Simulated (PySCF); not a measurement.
Constitutional and geometric isomers with formula C3H4O. Isolated molecules, 0 K electronic values unless said otherwise. One relaxed conformer stands for each flexible species; it need not be the lowest. Strings in code marks are SMILES.

Quantity: electronic energy of isomers of C3H4O relative to `CC=C=O`, in kcal/mol.

A: `C#CCO`
B: `C=C=CO`
C: `C=C1CO1`
D: `CC1=CO1`
E: `C#COC`
F: `CC#CO`

**Question.** Rank these by electronic energy of isomers of C3H4O relative to `CC=C=O` (lowest first), as frozen-core MP2/6-31G* // B3LYP-D3(BJ)/def2-TZVP (PySCF) gives it.

**Answer.** C (31.7 kcal/mol), A (33.6 kcal/mol), F (34.3 kcal/mol), B (35.6 kcal/mol), E (44.7 kcal/mol), D (70.3 kcal/mol)
